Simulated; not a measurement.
Saddle point of C2H9NSi, closed shell (CH₄Si ([CH3][SiH]) + CH₅N ([CH3][NH2]) → C₂H₉NSi (CN[SiH2]C); bonds formed: Si1–H3; dative contacts that become bonds: Si1–N4; bonds broken: H3–N4), PBE0-D4/def2-TZVP structure:

```tsv
atom	x (Å)	y (Å)	z (Å)
Si1	-0.8163	-0.8640	0.8604
C2	0.9762	-0.6105	1.3870
H3	-0.8791	-1.3925	-0.6893
N4	-0.8606	-0.0476	-0.8371
C5	0.0548	0.9486	-1.3745
H6	-1.6227	-0.0066	1.8070
H7	1.2481	0.4449	1.4778
H8	1.6690	-1.0973	0.6966
H9	1.1229	-1.0716	2.3681
H10	-1.8111	0.0721	-1.1665
H11	-0.1342	1.9381	-0.9401
H12	-0.0260	1.0187	-2.4617
H13	1.0789	0.6677	-1.1275
```

Energies are electronic, without zero-point energy. Barriers and step energies count from the start structure reached by relaxing down the imaginary mode; all methods use the PBE0-D4 structures, on which another method's saddle can fall below an end. Basis: def2-TZVPP, with def2-QZVPP for the basis limit; cores frozen in the correlated methods. B3LYP uses VWN-RPA correlation. Extrapolation: Hartree–Fock as exp(−7.88 √X), correlation as X^−2.97.

```json
{"method": "SPW92", "barrier (eV)": "1.109", "step energy (eV)": "-1.493"}
{"method": "PBE-D4", "barrier (eV)": "?", "step energy (eV)": "-1.505"}
{"method": "BLYP-D4", "barrier (eV)": "1.332", "step energy (eV)": "-1.547"}
{"method": "r2SCAN-D4", "barrier (eV)": "1.282", "step energy (eV)": "-1.710"}
{"method": "B97M-V", "barrier (eV)": "1.424", "step energy (eV)": "-1.635"}
{"method": "PBE0-D4", "barrier (eV)": "1.422", "step energy (eV)": "-1.614"}
{"method": "B3LYP-D4", "barrier (eV)": "1.468", "step energy (eV)": "-1.646"}
{"method": "r2SCAN0-D4", "barrier (eV)": "1.448", "step energy (eV)": "-1.745"}
{"method": "BHLYP-D4", "barrier (eV)": "?", "step energy (eV)": "-1.769"}
{"method": "CAM-B3LYP-D4", "barrier (eV)": "1.530", "step energy (eV)": "-1.729"}
{"method": "wB97X-V", "barrier (eV)": "1.550", "step energy (eV)": "-1.734"}
{"method": "wB97M-V", "barrier (eV)": "?", "step energy (eV)": "-1.618"}
{"method": "B2PLYP", "barrier (eV)": "1.475", "step energy (eV)": "-1.713"}
{"method": "PBE-QIDH", "barrier (eV)": "1.521", "step energy (eV)": "-1.731"}
{"method": "RPA on PBE", "barrier (eV)": "1.551", "step energy (eV)": "-1.572"}
{"method": "HF", "barrier (eV)": "2.078", "step energy (eV)": "-1.922"}
{"method": "MP2", "barrier (eV)": "1.471", "step energy (eV)": "-1.743"}
{"method": "CCSD", "barrier (eV)": "1.681", "step energy (eV)": "-1.667"}
{"method": "CCSD(T)", "barrier (eV)": "1.574", "step energy (eV)": "-1.627"}
```

Problem. Fill in the withheld barriers. (Judge from chemistry; the value comes from the calculation.)

Solution. The calculation gives: BHLYP-D4 1.697; PBE-D4 1.233; wB97M-V 1.575 eV. Each is the energy of the saddle less that of the start structure, by the same method.

For comparison, the barrier by CCSD(T) at an estimated basis limit (MP2 extrapolated from triple and quadruple zeta, plus CCSD(T) − MP2 in triple zeta) is 1.536 eV.

The T1 diagnostic stays at or below 0.013. The restricted Hartree–Fock reference is unstable towards an unrestricted one at one or more of these structures.

Losses and insertions of silylenes and their heavier kin drive the gas-phase chemistry of silicon and germanium vapour deposition.

Labels in which every atom is bracketed show which atoms are joined, not bond orders.

For scale, one of the runs: CCSD(T)/def2-TZVPP, 261 basis functions (an equivalent command: `dft run in.yaml --threads 4`). The run took 2.1 min on 4 CPU threads (shared host), with 6.2 GiB of host memory at its peak.
